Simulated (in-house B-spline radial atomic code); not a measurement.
Whole-atom quantities along the 55-electron series, configuration [Kr] 4d10 4f9. Breit and QED terms are first order and not part of the total energy; the density at the nucleus is averaged over the nuclear charge. Computed with a B-spline radial code for spherical atoms: Dirac-Hartree-Fock, average of the configuration, finite nuclei.

For ions that NIST doesn't list, the configuration is carried over from the isoelectronic series.

| ion | Z | E/Z² (Eh) | Σ<r²> (bohr²) | n(0)/Z³ (bohr⁻³) | Lamb diamagnetic shielding (ppm) | repulsion over attraction | Breit energy (eV) | vacuum polarisation (eV) | Dirac less non-relativistic energy (Eh) |
| --- | --- | --- | --- | --- | --- | --- | --- | --- | --- |
| Bh52+ | 107 | -3.4936 | 2.3719 | 15.359 | 17189 | 0.083668 | 1716.7 | -565.49 | -4998.77 |
| Hs53+ | 108 | -3.513 | 2.3062 | 16.318 | 17520.1 | 0.082488 | 1779.25 | -604.05 | -5243.62 |
| Mt54+ | 109 | -3.5326 | 2.243 | 17.202 | 17858.6 | 0.081322 | 1843.73 | -644.62 | -5498.31 |
| Ds55+ | 110 | -3.5525 | 2.1822 | 18.196 | 18207.5 | 0.080155 | 1910.43 | -688.43 | -5764.96 |
| Rg56+ | 111 | ? | ? | ? | ? | ? | ? | ? | ? |
| Cn57+ | 112 | -3.5934 | 2.0673 | 20.537 | 18939.5 | 0.077819 | 2050.94 | -786.86 | -6336.56 |
| Fl59+ | 114 | -3.6357 | 1.9605 | 23.196 | 19718.4 | 0.07549 | 2201.41 | -900.53 | -6961.57 |
| Mc60+ | 115 | ? | ? | ? | ? | ? | ? | ? | ? |
| Lv61+ | 116 | ? | ? | ? | ? | ? | ? | ? | ? |
| Ts62+ | 117 | -3.7025 | 1.8142 | 28.092 | 20991.6 | 0.071992 | 2448.29 | -1106.96 | -8013.36 |
| Og63+ | 118 | -3.7257 | 1.7687 | 29.999 | 21447.6 | 0.070824 | 2536.82 | -1187.06 | -8397.6 |

(1) Fill in the row of Rg56+.

(2) Fill in the row of Mc60+.

(3) Fill in the row of Lv61+.

(4) With what power of Z does the column «vacuum polarisation (eV)» change over this range?

Results:

(1) E/Z² (Eh): -3.5728; Σ<r²> (bohr²): 2.1236; n(0)/Z³ (bohr⁻³): 19.352; Lamb diamagnetic shielding (ppm): 18568.3; repulsion over attraction: 0.078984; Breit energy (eV): 1979.53; vacuum polarisation (eV): -736.03; Dirac less non-relativistic energy (Eh): -6044.62.

(2) E/Z² (Eh): -3.6575; Σ<r²> (bohr²): 1.91; n(0)/Z³ (bohr⁻³): 24.742; Lamb diamagnetic shielding (ppm): 20128.6; repulsion over attraction: 0.074322; Breit energy (eV): 2280.8; vacuum polarisation (eV): -964.45; Dirac less non-relativistic energy (Eh): -7296.6.

(3) E/Z² (Eh): -3.6797; Σ<r²> (bohr²): 1.8613; n(0)/Z³ (bohr⁻³): 26.327; Lamb diamagnetic shielding (ppm): 20552; repulsion over attraction: 0.073159; Breit energy (eV): 2362.98; vacuum polarisation (eV): -1032.8; Dirac less non-relativistic energy (Eh): -7646.47.

(4) A fit of the logarithm of its size against log Z from Z = 107 to 118 has slope 7.57.

Cost: 22 timed runs behind this needed 0.05 to 1.4 s of wall time each (median 0.41 s), on one thread (processor not recorded).
